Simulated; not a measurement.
The thallium ion Tl4+, 77 electrons, occupied as [Xe] 4f14 5d(up 5, down 4).

Method: scalar-relativistic Kohn-Sham, SCAN, spin-polarised, spherical densities, finite nucleus; meta-GGA in the generalised Kohn-Sham scheme; Fermi nuclear charge, rms radius 5.4759 fm; computed with a radial shooting solver on a logarithmic mesh with Libxc functionals.

Energy parts (hartree):
total: -20239.8121
kinetic: 22784.1498
electron-nucleus: -50334.2672
Hartree: 7688.6838
exchange-correlation: -378.3785

Orbitals (lengths in bohr, moments of r in powers of bohr; <r^-3> diverges for s and p1/2; r(90%) holds 90 % of the orbital's charge):
1s up: occ. 1; eigenvalue (hartree) -3150.528; <r^4> 3.762e-07; r(90%) 0.0299
1s down: occ. 1; eigenvalue (hartree) -3150.528; <r^4> 3.762e-07; r(90%) 0.0299
2s up: occ. 1; eigenvalue (hartree) -563.4571; <r^4> 0.00005448; r(90%) 0.107
2s down: occ. 1; eigenvalue (hartree) -563.4545; <r^4> 0.00005448; r(90%) 0.107
2p up: occ. 3; eigenvalue (hartree) -484.8331; <r^-3> 28150; <r^4> 0.00004492; r(90%) 0.102
2p down: occ. 3; eigenvalue (hartree) -484.8305; <r^-3> 28150; <r^4> 0.00004492; r(90%) 0.102
3s up: occ. 1; eigenvalue (hartree) -136.2797; <r^4> 0.001955; r(90%) 0.260
3s down: occ. 1; eigenvalue (hartree) -136.2785; <r^4> 0.001955; r(90%) 0.260
3p up: occ. 3; eigenvalue (hartree) -113.5240; <r^-3> 6507; <r^4> 0.002175; r(90%) 0.268
3p down: occ. 3; eigenvalue (hartree) -113.5225; <r^-3> 6507; <r^4> 0.002175; r(90%) 0.268
3d up: occ. 5; eigenvalue (hartree) -89.86975; <r^-3> 794.2; <r^4> 0.001677; r(90%) 0.252
3d down: occ. 5; eigenvalue (hartree) -89.86706; <r^-3> 794.2; <r^4> 0.001677; r(90%) 0.252
4s up: occ. 1; eigenvalue (hartree) -31.98680; <r^4> 0.04301; r(90%) 0.560
4s down: occ. 1; eigenvalue (hartree) -31.98180; <r^4> 0.04301; r(90%) 0.560
4p up: occ. 3; eigenvalue (hartree) -24.49347; <r^-3> 1586; <r^4> 0.05765; r(90%) 0.604
4p down: occ. 3; eigenvalue (hartree) -24.48903; <r^-3> 1585; <r^4> 0.05763; r(90%) 0.604
4d up: occ. 5; eigenvalue (hartree) -15.66856; <r^-3> 171.1; <r^4> 0.07859; r(90%) 0.655
4d down: occ. 5; eigenvalue (hartree) -15.66355; <r^-3> 171.1; <r^4> 0.07849; r(90%) 0.655
4f up: occ. 7; eigenvalue (hartree) -5.94239; <r^-3> 34.15; <r^4> 0.1371; r(90%) 0.744
4f down: occ. 7; eigenvalue (hartree) -5.93618; <r^-3> 34.18; <r^4> 0.1362; r(90%) 0.744
5s up: occ. 1; eigenvalue (hartree) -6.61335; <r^4> 1.073; r(90%) 1.25
5s down: occ. 1; eigenvalue (hartree) -6.57974; <r^4> 1.066; r(90%) 1.25
5p up: occ. 3; eigenvalue (hartree) -4.56550; <r^-3> 285.1; <r^4> 1.879; r(90%) 1.44
5p down: occ. 3; eigenvalue (hartree) -4.52625; <r^-3> 286.7; <r^4> 1.873; r(90%) 1.44
5d up: occ. 5; eigenvalue (hartree) -2.21584; <r^-3> 20.68; <r^4> 5.857; r(90%) 1.93
5d down: occ. 4; eigenvalue (hartree) -2.17831; <r^-3> 20.62; <r^4> 5.964; r(90%) 1.93

The highest occupied level is 5d down at -59.275 eV. Summed over all electrons, <r^2> = 33.79 bohr^2, which gives a Langevin (diamagnetic) susceptibility term of -26.8 x 10^-6 cm^3/mol.

Time and hardware: the run behind this took 0.33 s (wall time) on one thread (processor not recorded).
